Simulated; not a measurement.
The numbers below are computed, except where a source is named.
Problem. These are the eigenvalues of the occupied orbitals of an atom or ion with whole-number occupations (eV). Code: a radial shooting solver on a logarithmic mesh with Libxc functionals. Model: non-relativistic Kohn-Sham, TPSS, spin-polarised, spherical densities, point nucleus; meta-GGA in the generalised Kohn-Sham scheme.

| orbital | eigenvalue |
|---|---|
| 1s down | -123822.5 |
| 1s up | -123822.5 |
| 2s up | -23362.45 |
| 2s down | -23362.12 |
| 2p up | -22726.64 |
| 2p down | -22726.43 |
| 3s up | -7361.607 |
| 3s down | -7353.124 |
| 3p up | -7047.731 |
| 3p down | -7040.100 |
| 3d up | -6465.474 |
| 3d down | -6460.015 |
| 4s up | -3113.263 |
| 4s down | -3105.712 |
| 4p up | -2963.118 |
| 4p down | -2955.321 |
| 4d up | -2686.071 |
| 4d down | -2677.496 |
| 4f up | -2310.865 |
| 4f down | -2300.190 |

Which element is it, and in what charge state? The configuration may be excited. Open shells, if any, are filled with parallel spins first.

Solution. Z = 101, mendelevium, charge +45: Md45+ in [Kr] 4d10 4f10. The list shows which subshells hold electrons but not how many an open one holds; the 1s level, -4550.4 hartree, gives Z - s = 95.4 by -(Z - s)^2/2, which with screening narrows Z to a few neighbours, and the depths of the outer levels then fix element, charge and occupations together.

Run time: the calculation behind this took 0.18 s (wall time) on one thread (processor not recorded).
